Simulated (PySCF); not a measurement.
[Hg(CH3)3]−: from a saddle point downhill

PySCF 2.14.0, RKS PBE0, Hg def2-SVP with ECP60, C def2-SVP, H def2-SVP; non-relativistic Hamiltonian with scalar-relativistic core potentials where named; density fitting; no spin-orbit coupling. Relaxed within the symmetry of its start, the geometry (C3h) is

```xyz
13

Hg    0.0000    0.0000    0.0000
C     2.2705   -0.0149    0.0000
H     2.6643    0.5151   -0.8870
H     2.6643    0.5151    0.8870
H     2.6995   -1.0326    0.0000
C    -1.1224    1.9738    0.0000
H    -1.7782    2.0498   -0.8870
H    -1.7782    2.0498    0.8870
H    -0.4555    2.8542    0.0000
C    -1.1482   -1.9589    0.0000
H    -0.8861   -2.5649   -0.8870
H    -0.8861   -2.5649    0.8870
H    -2.2440   -1.8216    0.0000
```

and its lowest harmonic modes are -54, -51, -51, 52, 52, 113 cm⁻¹ (negative: unstable). It was moved along the lowest mode and relaxed again, within the group C3 that the move left.

(1) Where does it end, and how much lower?

(2) How do the contacts change?

(3) Is the end a minimum?

State: singlet.

Results:

(1) In C3, 0.000 eV lower, after 3 steps:
```xyz
13

Hg    0.0000    0.0000   -0.0030
C     2.2712   -0.0115    0.0052
H     2.6792    0.7054   -0.7306
H     2.6531    0.2967    0.9964
H     2.6967   -1.0060   -0.2183
C    -1.1257    1.9727    0.0052
H    -1.9505    1.9675   -0.7306
H    -1.5835    2.1493    0.9964
H    -0.4771    2.8385   -0.2183
C    -1.1456   -1.9612    0.0052
H    -0.7287   -2.6730   -0.7306
H    -1.0696   -2.4460    0.9964
H    -2.2196   -1.8324   -0.2183
```

(2) 
```
      contact  saddle (Å)  end (Å)
 Hg1–C2 (CH3)       2.271    2.271
 Hg1–C6 (CH3)       2.271    2.271
Hg1–C10 (CH3)       2.271    2.271
```


(3) Yes, as far as the noise of the softest modes lets one tell (those above −25 cm⁻¹ count as noise); lowest modes -24, -23, -23, 54, 54, 113 cm⁻¹.

Time and hardware: 4 timed runs behind this (inputs of 13 atoms) took 18 s to 1.9 min of wall time each, on 2 threads of AMD EPYC 7R43 (Zen 3). The hosts were shared, so the times are rough.
